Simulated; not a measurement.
All-electron atom: Pu3+ in [Hg] 5f5.5 6p5.5 (fractional occupations, a model configuration). Calculated with a radial shooting solver on a logarithmic mesh with Libxc functionals: scalar-relativistic Kohn-Sham, SOGGA, spin-unpolarised, spherical densities, finite nucleus; Fermi nuclear charge, rms radius 5.8948 fm.

Radial electron density D(r) = 4 pi r^2 rho(r):

| r (bohr) | D(r) (e/bohr) |
|---|---|
| 0.0005338 | 10.70 |
| 0.0007177 | 15.99 |
| 0.0009572 | 23.32 |
| 0.001287 | 33.76 |
| 0.001716 | 47.35 |
| 0.002308 | 65.09 |
| 0.003103 | 86.00 |
| 0.004138 | 107.3 |
| 0.005564 | 126.0 |
| 0.007421 | 135.9 |
| 0.009977 | 134.2 |
| 0.01341 | 124.1 |
| 0.01789 | 120.3 |
| 0.02405 | 138.4 |
| 0.03208 | 171.4 |
| 0.04313 | 185.3 |
| 0.05799 | 160.8 |
| 0.07734 | 148.5 |
| 0.104 | 175.5 |
| 0.1387 | 163.4 |
| 0.1865 | 114.3 |
| 0.2507 | 125.0 |
| 0.3344 | 116.4 |
| 0.4496 | 60.47 |
| 0.5996 | 42.72 |
| 0.8061 | 33.95 |
| 1.084 | 19.05 |
| 1.446 | 11.53 |
| 1.944 | 5.578 |
| 2.592 | 1.488 |
| 3.485 | 0.1749 |
| 4.686 | 0.008258 |

D(r) has 4 maxima, at r = 0.00823, 0.0411, 0.115, 0.283 bohr, and minima at 0.0166, 0.0725, 0.202 bohr, inside which lie 1.83, 10.82, 30.13 electrons.

Run time: the calculation behind this needed 0.18 s on one thread (processor not recorded).
